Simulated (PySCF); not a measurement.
## Calculated NMR data

PySCF 2.14.0 with density-fitted response routines calculation with geometry from GFN2-xTB and NMR shieldings at PBE0/pcSseg-1/GIAO; isolated molecule, non-relativistic, one averaged value for each set of equivalent atoms, single conformer.

Scale: ¹H, ¹³C vs TMS (reference shieldings calculated alike). Splittings of carbon signals by F and P are missing where no couplings were computed. Where no couplings were computed, multiplicities follow the n + 1 count of equivalent neighbours, and m marks all less simple cases (inequivalent or close neighbours, rings, F or P nearby). Shifts are as computed. Against solution values, carbons near 30 ppm lie about +3 ppm off and those near 130 ppm about +5 ppm. Of 1211 compounds with measured shifts, 218 miss one by over three times the rms of a fit or turn the order of signals round; such compounds aren't used in these exercises.

Compound 1 (C6H10Si). ¹H NMR (600 MHz, computed): δ 4.69 (m, 1H), 4.62 (m, 1H), 3.15 (m, 1H), 2.02 (s, 3H), 1.85 (m, 2H), 1.71 (m, 2H). ¹³C{¹H} NMR (computed): δ 93.3 (C), 85.0 (C), 25.2 (CH), 20.4 (CH2), 5.1 (CH3). Structure: `C1C(C#CC)C[SiH2]1`.

Compound 2 (C4H11OPSi2). ¹H NMR (600 MHz, computed): δ 12.35 (m, 1H), 6.43 (m, 1H), 6.30 (m, 1H), 6.21 (m, 1H), 4.36 (m, 1H), 4.32 (m, 1H), 0.95 (m, 2H), 0.54 (m, 3H). ¹³C{¹H} NMR (computed): δ 250.7, 144.0, 138.0, -2.9. Structure: SMILES C=C[SiH2][Si@@](C)(P)C=O.

Compound 3 (C6H13OP). ¹H NMR (600 MHz, computed): δ 2.01 (m, 1H), 1.84 (m, 1H), 1.53 (m, 3H), 1.48 (m, 3H), 1.25 (m, 1H), 1.17 (m, 3H), 0.24 (m, 1H). ¹³C{¹H} NMR (computed): δ 32.8 (CH), 24.2 (CH), 20.4 (CH2), 19.0 (CH3), 18.8 (CH3), 17.7 (CH3). Structure: SMILES CC(C)[P@@]1(=O)C[C@H]1C.

Time and hardware: 3 timed runs behind this (PBE0/pcSseg-1 NMR shielding; inputs of 17 to 21 atoms) needed 43 to 90 s of wall time each, on one thread of Arm Neoverse N1 or Arm Neoverse V1. The hosts were shared with other jobs.
